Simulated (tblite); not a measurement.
Species: C6H7NO (charge +1 and doublet state).
Atom-mapped SMILES: `[CH3:1][C:2](=[O:3])[C:4]1=[CH:5][NH:6][CH:7][CH+:8]1` (hydrogens: H9, H10, H11 on C1; H12 on C5; H13 on N6; H14 on C7; H15 on C8)
Bond orders are those of one Lewis drawing.

Computed with GFN2-xTB (tblite), gas phase: L-BFGS steps from a force-field or distance-geometry start until the largest atomic force falls under 0.01 eV/Å.

Step 7: E = -623.1224 eV
```
atom  x, y, z in Å  |  force x, y, z in eV/Å
C1     -2.3848    0.4450    0.0144    0.042   0.037  -0.006
C2     -1.3660   -0.6452    0.2334   -0.054  -0.048   0.003
O3     -1.6933   -1.7711    0.4826    0.022  -0.089   0.019
C4      0.0534   -0.2675    0.1283    0.016   0.010  -0.005
C5      1.1044   -1.1951    0.3123   -0.017   0.032   0.010
N6      2.2666   -0.5476    0.1561   -0.074  -0.061   0.011
C7      2.0293    0.7545   -0.1228   -0.006   0.092  -0.026
C8      0.6497    0.9677   -0.1480   -0.004   0.053  -0.001
H9     -3.3862    0.0294    0.1217    0.072  -0.008  -0.002
H10    -2.2606    0.8584   -0.9848    0.024   0.026  -0.010
H11    -2.2302    1.2313    0.7507    0.021   0.039   0.001
H12     1.0366   -2.2396    0.5415   -0.036  -0.116   0.022
H13     3.1833   -0.9717    0.2379   -0.019   0.028  -0.013
H14     2.8277    1.4529   -0.2904   -0.025   0.055  -0.003
H15     0.1657    1.9067   -0.3397    0.038  -0.050   0.001
```

Step 8: E = -623.1236 eV
```
atom  x, y, z in Å  |  force x, y, z in eV/Å
C1     -2.3831    0.4464    0.0142    0.040   0.018  -0.004
C2     -1.3674   -0.6452    0.2333   -0.010  -0.077   0.012
O3     -1.6894   -1.7728    0.4828   -0.005  -0.058   0.013
C4      0.0523   -0.2678    0.1285    0.012   0.028  -0.007
C5      1.1026   -1.1967    0.3131   -0.022  -0.009   0.016
N6      2.2639   -0.5494    0.1566    0.011  -0.012  -0.002
C7      2.0282    0.7539   -0.1229   -0.027   0.100  -0.023
C8      0.6480    0.9679   -0.1477    0.028   0.040  -0.004
H9     -3.3827    0.0284    0.1218    0.039   0.002  -0.002
H10    -2.2590    0.8596   -0.9851    0.023   0.025  -0.006
H11    -2.2286    1.2329    0.7504    0.019   0.034  -0.003
H12     1.0358   -2.2435    0.5423   -0.040  -0.043   0.007
H13     3.1832   -0.9698    0.2370   -0.054   0.021  -0.011
H14     2.8256    1.4556   -0.2906   -0.051   0.006   0.006
H15     0.1663    1.9085   -0.3405    0.037  -0.075   0.008
```

Step 9: E = -623.1245 eV
```
atom  x, y, z in Å  |  force x, y, z in eV/Å
C1     -2.3811    0.4476    0.0141    0.035  -0.006   0.001
C2     -1.3685   -0.6464    0.2334    0.027  -0.064   0.012
O3     -1.6868   -1.7751    0.4833   -0.020  -0.027   0.005
C4      0.0516   -0.2674    0.1284    0.007  -0.003   0.002
C5      1.1008   -1.1984    0.3140    0.009   0.015   0.005
N6      2.2621   -0.5504    0.1569   -0.013   0.043  -0.013
C7      2.0269    0.7547   -0.1232   -0.023   0.029  -0.003
C8      0.6474    0.9684   -0.1475    0.026   0.011  -0.002
H9     -3.3794    0.0277    0.1217    0.014   0.012  -0.002
H10    -2.2574    0.8609   -0.9854    0.025   0.020   0.001
H11    -2.2271    1.2346    0.7502    0.021   0.022  -0.010
H12     1.0345   -2.2468    0.5428   -0.039   0.011  -0.003
H13     3.1821   -0.9680    0.2363   -0.037   0.001  -0.006
H14     2.8233    1.4579   -0.2907   -0.048  -0.009   0.007
H15     0.1672    1.9087   -0.3410    0.018  -0.054   0.005
```

Step 10: E = -623.1249 eV
```
atom  x, y, z in Å  |  force x, y, z in eV/Å
C1     -2.3795    0.4482    0.0140    0.029  -0.017   0.004
C2     -1.3685   -0.6481    0.2337    0.035  -0.037   0.008
O3     -1.6860   -1.7769    0.4836   -0.022  -0.009   0.001
C4      0.0514   -0.2673    0.1285    0.002  -0.013   0.006
C5      1.1002   -1.1989    0.3145    0.010   0.008   0.001
N6      2.2609   -0.5501    0.1568    0.003   0.043  -0.012
C7      2.0260    0.7556   -0.1235   -0.016  -0.007   0.007
C8      0.6475    0.9688   -0.1474    0.001  -0.030   0.005
H9     -3.3775    0.0276    0.1216    0.006   0.018  -0.003
H10    -2.2561    0.8620   -0.9855    0.028   0.011   0.009
H11    -2.2260    1.2359    0.7499    0.024   0.008  -0.015
H12     1.0330   -2.2483    0.5431   -0.033   0.048  -0.010
H13     3.1809   -0.9672    0.2358   -0.028  -0.004  -0.004
H14     2.8214    1.4590   -0.2906   -0.031  -0.003   0.005
H15     0.1679    1.9078   -0.3412   -0.007  -0.014  -0.002
```

**Question.** Estimate the geometry and energy of step 11. (The exact step hangs on the optimiser's Hessian estimate; all steps are aligned on step 10, rigid shifts and turns removed.)

**Answer.** E = -623.1253 eV, largest force 0.062 eV/Å
```
atom  x, y, z in Å  |  force x, y, z in eV/Å
C1     -2.3777    0.4482    0.0140    0.021  -0.020   0.004
C2     -1.3678   -0.6501    0.2340    0.023  -0.006   0.004
O3     -1.6857   -1.7786    0.4839   -0.020  -0.001  -0.001
C4      0.0513   -0.2675    0.1286   -0.008  -0.030   0.011
C5      1.0999   -1.1990    0.3149    0.013   0.010  -0.003
N6      2.2600   -0.5494    0.1565    0.002   0.026  -0.006
C7      2.0249    0.7563   -0.1235   -0.005  -0.031   0.012
C8      0.6473    0.9685   -0.1473   -0.028  -0.029   0.004
H9     -3.3758    0.0279    0.1215    0.006   0.021  -0.003
H10    -2.2545    0.8630   -0.9854    0.031   0.000   0.015
H11    -2.2246    1.2371    0.7493    0.027  -0.007  -0.016
H12     1.0313   -2.2486    0.5431   -0.023   0.056  -0.011
H13     3.1794   -0.9665    0.2353   -0.005  -0.011  -0.002
H14     2.8192    1.4598   -0.2905   -0.009   0.012   0.000
H15     0.1684    1.9069   -0.3414   -0.023   0.009  -0.006
```

The energy changes by -0.0004 eV. The first-order estimate −F·Δx gives -0.0005 eV and the mean of the old and new forces, exact on a quadratic surface, -0.0004 eV. The step makes an angle of 50° with the force vector and moves no atom by more than 0.002 Å.

The cost below is that of the whole relaxation. On one thread, Arm Neoverse N1 (aarch64), on a shared host, this took 0.32 s of wall time.
